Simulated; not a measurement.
Reactions of `C=C(C)C(C)C`.

Computed with an electronic-structure code on PBE0-D4/def2-TZVP structures; ΔE is electronic, products minus reactants. CCSD(T)/CBS adds triple-zeta CCSD(T) − MP2 to the extrapolated MP2 energy (def2 sets, frozen cores). This one scheme is used for every species. Functionals use def2-TZVPP. Elements past krypton have def2 core potentials. For Se, Sn outer-core shells are correlated without core-valence functions, which leaves a few kJ/mol of doubt a bond. Scalar relativity is left out up to krypton. One conformer a species, not always the lowest.

```
                                                      reaction  ωB97M-V (kJ/mol)  CCSD(T)/CBS(def2) (kJ/mol)
           `C=C(C)C(C)C` + `[AlH3]` → `C=[C](C)[AlH2]` + `CCC`               -31                         -29
         `C=C(C)C(C)C` + `N=C=[Se]` → `CN=C=[Se]` + `C=CC(C)C`                21                          24
`C=C(C)C(C)C` + `[NH2][Sn][SH]` → `C[S][Sn][NH2]` + `C=C(C)CC`                25                          25
                                    `C=C(C)C(C)C` → `C1CCCCC1`               -51                         -47
                   `C=C(C)C(C)C` + `SSS` → `CSSS` + `C=C(C)CC`                -4                          -3
                   `C=C(C)C(C)C` + `C=N` → `C=NC(=C)C` + `CCC`                -1                           2
 `C=C(C)C(C)C` + `C[Si](O)(O)F` → `CO[Si](C)(O)F` + `C=CC(C)C`                66                          69
  `C=C(C)C(C)C` + `[OH][Sn][OH]` → `CC(C)[O][Sn][OH]` + `C=CC`                50                          53
                       `C=C(C)C(C)C` + H₂S → `CC(C)S` + `C=CC`                17                          17
```

Largest T1 diagnostic: 0.018, for `[OH][Sn][OH]`.

Wall times of runs on species here (3 to 18 atoms): PBE0-D4/def2-TZVPP single point (22 runs), 0.25 to 17 s each on 2 to 4 threads, plus one NVIDIA H100 GPU for 4 of the runs; PBE0-D4/def2-TZVP vibrational analysis (16 runs), 2.9 s to 3.6 min each on 2 to 4 threads, plus one NVIDIA H100 GPU for one of the runs. They ran on various AMD EPYC and Arm Neoverse processors (where recorded). Some hosts and some GPUs were shared, so the times are rough. The program was a development build.
